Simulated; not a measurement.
One change: `C=C(F)BO` becomes `C=C(F)[SiH3]`.

PBE0-D4/def2-TZVP geometries, multiplicity 1. Each molecule was computed in one conformer, which needn't be the lowest.

| property | `C=C(F)BO` |
| --- | --- |
| HOMO–LUMO gap (B3LYP/def2-TZVPP) / eV | 6.19 |
| HOMO energy (PBE/def2-TZVPP) / eV | -6.81 |
| ideal-gas entropy at 298 K and 1 bar (rigid rotor, harmonic PBE0-D4/def2-TZVP) / J/(mol·K) | 306 |
| LUMO energy (PBE0/def2-TZVPP) / eV | -1.41 |
| zero-point energy (PBE0-D4/def2-TZVP) / kJ/mol | 165.6 |
| LUMO energy (ωB97M-V/def2-TZVPP) / eV | 0.70 |

(1) Give the same properties after the change, and the shifts. (An estimate is asked.)

Results:

(1) The program gave:
```json
{"property": "HOMO–LUMO gap (B3LYP/def2-TZVPP) / eV", "`C=C(F)[SiH3]`": "6.95", "shift": "0.76"}
{"property": "HOMO energy (PBE/def2-TZVPP) / eV", "`C=C(F)[SiH3]`": "-6.60", "shift": "0.21"}
{"property": "ideal-gas entropy at 298 K and 1 bar (rigid rotor, harmonic PBE0-D4/def2-TZVP) / J/(mol·K)", "`C=C(F)[SiH3]`": "307", "shift": "1"}
{"property": "LUMO energy (PBE0/def2-TZVPP) / eV", "`C=C(F)[SiH3]`": "-0.42", "shift": "0.99"}
{"property": "zero-point energy (PBE0-D4/def2-TZVP) / kJ/mol", "`C=C(F)[SiH3]`": "155.4", "shift": "-10.2"}
{"property": "LUMO energy (ωB97M-V/def2-TZVPP) / eV", "`C=C(F)[SiH3]`": "1.70", "shift": "1.00"}
```

With PBE0 the HOMO rises by 0.22 eV and the LUMO rises by 0.99 eV, so the gap widens by about 0.77 eV. PBE moves the HOMO by 0.21 eV and ωB97M-V by 0.21 eV.

B3LYP here is the variant with VWN-RPA as its local correlation; programs differ in this.

Positive LUMOs are unbound, so they and the gaps depend on the basis.

Wall times of runs on species here (9 atoms): PBE0-D4/def2-TZVPP single point (2 runs), 2.3 to 3 s each; B97M-V/def2-TZVPP single point (2 runs), 7.5 to 10 s each; wB97M-V/def2-TZVPP single point (2 runs), 9.5 to 12 s each; PBE0-D4/def2-TZVP relaxation (2 runs), 22 to 27 s each; PBE0-D4/def2-TZVP vibrational analysis (2 runs), 94 s to 2.2 min each. They ran on 2 threads of Arm Neoverse V2. The hosts were shared, and the program was a development build.
